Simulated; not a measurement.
`[SiH3]N[CH2][GeH3]` → `[GeH2]` + `CN[SiH3]`  (germylene formation by 1,1-elimination)

Isolated molecules relaxed with PBE0-D4/def2-TZVP; ΔE leaves out vibrations. CCSD(T)/CBS adds triple-zeta CCSD(T) − MP2 to the extrapolated MP2 energy (def2 sets, frozen cores). Functionals use def2-TZVPP. For Ge outer-core shells are correlated without core-valence functions, which leaves a few kJ/mol of doubt a bond. Scalar relativity is left out up to krypton. One conformer a species, not always the lowest.

`[SiH3]N[CH2][GeH3]`:

Cartesian coordinates in Å:
```
Si 1.568 0.453 1.526
N 0.232 0.575 0.453
C -0.521 -0.580 0.006
Ge -1.286 -0.282 -1.785
H 2.149 1.813 1.668
H 1.233 -0.064 2.888
H 2.560 -0.489 0.941
H -0.290 1.437 0.440
H 0.153 -1.438 -0.072
H -1.322 -0.876 0.698
H -0.161 -0.168 -2.826
H -2.073 1.043 -1.759
H -2.242 -1.424 -2.177
```

`[GeH2]`:

```xyz
3

Ge   -0.296    0.205   -0.655
H     0.045    0.961    0.707
H     0.251   -1.166   -0.052
```

`CN[SiH3]`:

Z-matrix (Å, degrees):
```
C
N 1 1.447
H 1 1.093 2 109.5
H 1 1.094 2 110.9 3 -117.8
H 1 1.098 2 113.8 3 120.2
Si 2 1.716 1 123.0 3 -36.9
H 2 1.007 1 113.6 3 170.5
H 6 1.486 2 107.4 1 175.3
H 6 1.488 2 108.6 1 55.3
H 6 1.496 2 115.3 1 -64.3
```

| species | BHLYP-D4 energy (Eh) |
| --- | --- |
| `[SiH3]N[CH2][GeH3]` | -2464.74232 |
| `[GeH2]` | -2078.12501 |
| `CN[SiH3]` | -386.56446 |

(1) Work out ΔE.

Largest T1 diagnostic among the species: 0.012.

## Answers

(1) ΔE = (-2078.12501) + (-386.56446) − (-2464.74232) = 0.05285 Eh = +138.8 kJ/mol. CCSD(T)/CBS gives +149.1 kJ/mol.

At CCSD(T), def2-SVP lies −9.4 kJ/mol from the extrapolated value and def2-TZVPP +3.8 kJ/mol. The D4 term adds +14.0 kJ/mol with B3LYP and +7.7 kJ/mol with PBE0; it sums over pairs of atoms, weighted by their polarisabilities, and B3LYP, whose exchange is more repulsive, gets the larger term.

B3LYP here is the variant with VWN-RPA as its local correlation; programs differ in this.

Wall-clock times of runs on species here (3 to 13 atoms): BHLYP-D4/def2-TZVPP single point (3 runs), 0.55 to 4.6 s each; CCSD(T)/def2-SVP single point (3 runs), 0.55 to 6.5 s each; PBE0-D4/def2-TZVPP single point (3 runs), 0.55 to 5.5 s each; PBE0-D4/def2-TZVP relaxation (3 runs), 2.7 to 52 s each; CCSD(T)/def2-TZVPP single point (3 runs), 1.2 s to 5.3 min each; PBE0-D4/def2-TZVP vibrational analysis (3 runs), 3 s to 2.8 min each. They ran on 2 to 4 threads of Arm Neoverse V1 (where recorded). Some hosts were shared, and the program was a development build.
